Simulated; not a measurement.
Consider the formal exchange of groups at the In–C bond: `[CH3][In]([CH3])[F]` + `C=CC(Cl)OC` → `C[O][In]([CH3])[F]` + `C=CC(C)Cl`.

Calculated with an electronic-structure code (gas phase, PBE0-D4/def2-TZVP geometries, no zero-point term in ΔE). CBS: MP2 limit from def2 TZ/QZ plus the TZ coupled-cluster correction, frozen cores. Functionals use def2-TZVPP. B3LYP here is the variant with VWN-RPA as its local correlation; programs differ in this. def2 core potentials past Kr. For In outer-core shells are correlated without core-valence functions, which leaves a few kJ/mol of doubt a bond. One conformer a species, not always the lowest.

Task: Is it downhill or uphill in electronic energy at CCSD(T)/CBS, and by how much? (An estimate is asked.)

Result: the program gave: Downhill: ΔE = -61.8 kJ/mol.

Task: What do these levels give: PBE0-D4, B3LYP-D4, ωB97X-V, B2PLYP, PBE, B3LYP, MP2/def2-TZVPP, CCSD(T)/def2-TZVPP, SCS-MP2/def2-QZVPP, HF/CBS(def2), MP2/CBS(def2), CCSD/CBS(def2)? (Best estimate.)

Result: the program gave: PBE0-D4 -48.9, B3LYP-D4 -52.4, ωB97X-V -54.7, B2PLYP -57.1, PBE -48.6, B3LYP -52.7, MP2/def2-TZVPP -58.2, CCSD(T)/def2-TZVPP -55.3, SCS-MP2/def2-QZVPP -65.1, HF/CBS(def2) -63.9, MP2/CBS(def2) -64.7, CCSD/CBS(def2) -62.7 kJ/mol.

Largest T1 diagnostic among the species: 0.016.

In def2-TZVPP, CCSD(T) changes the Hartree–Fock value by +6.8 kJ/mol (the triples alone add +0.9 kJ/mol) and MP2 changes it by +3.8 kJ/mol.

Wall times of runs on species here (10 to 13 atoms): PBE0-D4/def2-TZVPP single point (4 runs), 2.2 to 7 s each on 2 to 4 threads, plus one NVIDIA H100 GPU for one of the runs; PBE0-D4/def2-TZVP vibrational analysis (3 runs), 1.7 to 2.9 min each on 4 threads. They ran on various AMD EPYC and Arm Neoverse processors. The hosts and some GPUs were shared with other jobs. The program was a development build.
